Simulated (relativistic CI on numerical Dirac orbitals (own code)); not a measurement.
Radial Dirac CI calculation of Ts⁺.

Command:

```sh
python run_levels.py task.json out
```

Input:

```
atom Ts  Z=117  charge=1  electrons=116
nucleus A=294  rms_radius_fm=6.1289
hamiltonian dirac-coulomb  breit=off  qed=on  c_scale=1
orbitals kli  potential=per-configuration
slater_scale 1
correlation none
mixing on
grid step=0.0125 r_max=98.45
scf mixing=0.4 start=green max_iterations=20 tolerance=2e-08 node_fill=0.05
configurations
  [Rn] 5f14 6d10 7s2 7p4
  [Rn] 5f14 6d10 7s2 7p3 7d
  [Rn] 5f14 6d10 7s2 7p3 8s
end
```

Output:

```
SCF 1: [Rn] 5f14 6d10 7s2 7p4
 iter      energy (Ha)   residual   last orbital (Ha)
    1    -53439.805944   3.39e+00     -0.83902
    2    -53483.507071   1.63e+00     -0.55149
    3    -53490.498829   6.32e-01     -0.52455
    4    -53491.796152   5.78e-02     -0.55360
    5    -53491.798383   2.84e-02     -0.53930
    6    -53491.810755   1.11e-02     -0.54161
    7    -53491.814208   2.40e-03     -0.54484
    8    -53491.813747   2.59e-04     -0.54414
    9    -53491.813797   1.28e-04     -0.54415
   10    -53491.813819   3.55e-07     -0.54419
   11    -53491.813819   2.66e-07     -0.54419
   12    -53491.813819   5.02e-09     -0.54419
SCF 2: [Rn] 5f14 6d10 7s2 7p3 7d
 iter      energy (Ha)   residual   last orbital (Ha)
    1    -53439.899094   3.39e+00     -0.30143
    2    -53483.066603   1.63e+00     -0.23083
    3    -53490.075705   6.33e-01     -0.22682
    4    -53491.369098   5.28e-02     -0.23400
    5    -53491.362790   6.86e-02     -0.22705
    6    -53491.383591   1.71e-02     -0.22947
    7    -53491.388816   3.99e-03     -0.23068
    8    -53491.388077   1.71e-04     -0.23040
    9    -53491.388176   1.35e-04     -0.23040
   10    -53491.388149   2.13e-06     -0.23040
   11    -53491.388149   1.18e-06     -0.23040
   12    -53491.388149   5.57e-08     -0.23040
   13    -53491.388149   9.58e-09     -0.23040
SCF 3: [Rn] 5f14 6d10 7s2 7p3 8s
 iter      energy (Ha)   residual   last orbital (Ha)
    1    -53440.060084   3.39e+00     -0.41316
    2    -53483.160794   1.63e+00     -0.33438
    3    -53490.192358   6.28e-01     -0.32710
    4    -53491.471461   5.42e-02     -0.33649
    5    -53491.464503   6.23e-02     -0.32866
    6    -53491.484810   1.53e-02     -0.33129
    7    -53491.489778   4.84e-03     -0.33276
    8    -53491.488910   1.96e-04     -0.33238
    9    -53491.488921   5.52e-05     -0.33235
   10    -53491.488905   2.09e-06     -0.33235
   11    -53491.488905   3.09e-07     -0.33235
   12    -53491.488905   1.96e-08     -0.33235
orbital energies (Ha): 6s -7.8381  6p1/2 -6.1606  6p3/2 -3.6710  6d3/2 -1.6584  6d5/2 -1.4316  7s -1.2839  7p1/2 -0.8556  7p3/2 -0.5442
configuration averages (Ha): Dirac-Coulomb, Breit, QED
  7p4                         -53491.813819    0.000000   66.471534
  7p3 7d                      -53491.388149    0.000000   66.471344
  7p3 8s                      -53491.488905    0.000000   66.471863
levels: no., configuration, term, J, E (cm-1), weight
   1 7p4                    3P   2                0.0  0.71
   2 7p4                    1S   0            11541.9  0.61
   3 7p3 8s                 3P*  2            42122.0  0.45
   4 7p3 8s                 1P*  1            45758.9  0.27
   5 7p3 7d                 3D*  2            61056.7  0.35
   6 7p3 7d                 3F*  4            62680.0  0.47
   7 7p3 7d                 3F*  3            62984.3  0.27
   8 7p3 7d                 3P*  0            64697.9  0.58
   9 7p3 7d                 3P*  1            64900.6  0.32
  10 7p3 7d                 3D*  2            66354.2  0.32
  11 7p3 7d                 3D*  3            72462.6  0.38
  12 7p4                    3P   1            73933.8  1.00
  13 7p3 7d                 3D*  1            75703.2  0.44
  14 7p4                    1D   2            79410.1  0.71
lowest total energy -53425.583440 Ha
end: converged
```

Against the reference input this run has: Breit term off, end of the grid at 98.45 bohr, iteration limit 20. The reference run ends at -53330.102769 Ha with Breit and QED terms.

With so few configurations and no correlation, terms lie too far apart (by 10 to 50 % or more near neutrality), their order can be wrong, and levels of other configurations are missing.
